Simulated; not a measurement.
Input:

Input:
```yaml
crystal:
  periodic: [false, false, false]
  atoms:
    - {symbol: Si, position_ang: [-1.55689240, -0.01072249, 0.03241634]}
    - {symbol: Ge, position_ang: [0.73062527, 0.00503190, -0.01521248]}
    - {symbol: H, position_ang: [-2.28844008, 1.22713903, 0.33001745]}
    - {symbol: H, position_ang: [-2.28308120, -1.25862361, -0.23483298]}
    - {symbol: H, position_ang: [1.49677345, -1.27472892, -0.32310709]}
    - {symbol: H, position_ang: [1.49123289, 1.29530766, 0.26089327]}
basis:
  gaussian:
    orbitals: STO-3G
total_charge: 1
magnetization: {spin_polarized: true, initial_magnetization: 1}
correlation: {method: fci, electrons: outside_noble_gas}
```

Question: Which total energy does the run end on?

Answer: -2339.55309 Eh (FCI/STO-3G). The basis has 31 functions.
